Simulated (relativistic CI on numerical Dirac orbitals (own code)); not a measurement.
## Sg CV: sensitivity of the levels to the model

Base calculation: Dirac-Coulomb-Breit CI, KLI orbitals optimised for each configuration, model QED (radiative potential, 1s self-energy scaled to tabulated hydrogen-like ionisation energies), unscaled Slater integrals.

Configuration list: 1s², 1s2s, 1s2p, 1s3s, 1s3p, 1s3d, 1s4s, 1s4p, 1s4d, 1s4f, 1s5s, 1s5p, 1s5d, 1s5f, 1s5g, 1s6s, 1s6p, 1s6d, 2s². Levels of other configurations are missing.

Variants: (1) Breit term removed. Shifts of the energy above 1s² ¹S0, in eV, for the lowest level and the first level of each name with at least 55 % of one term (blank where a level changes its place among those of its configuration and J or its character, or is not in the variant):

```
    Level    Base  Δ(1)
  1s² ¹S0       0     0
 1s2s ³S1  134722  +543
1s2p ³P°1  134830  +541
1s2p ³P°0  135047  +289
 1s2s ¹S0  135117  +417
1s2p ³P°2  143836  +531
1s2p ¹P°1  143910  +509
 1s3s ³S1  162576  +542
1s3p ³P°1  162597  +542
1s3p ³P°0  162651  +479
 1s3s ¹S0  162679  +508
1s3p ³P°2  165284  +539
 1s3d ³D2  165289  +546
 1s3d ³D1  165302  +534
1s3p ¹P°1  165308  +531
 1s3d ³D3  165897  +545
 1s3d ¹D2  165904  +538
 1s4s ³S1  171882  +542
1s4p ³P°1  171889  +542
1s4p ³P°0  171910  +518
 1s4s ¹S0  171922  +528
1s4p ³P°2  173001  +541
```

At this charge energies of transitions that change n are usually good to better than 1 %, and those within a shell (Δn = 0) to a few per cent.

Ionisation energy from the two ground configurations alone: base 182845 eV; Breit term removed 183388 eV. The NIST ASD value (theoretical) is 182833 eV.

LS names give the leading component of a level, which can be under half, so a name can repeat, a term be missing and a line seem to break the LS rules.

Cost: of two timed runs behind this, the shorter needed 0.26 s of wall time and the longer 1.5 s, on one thread (processor not recorded).
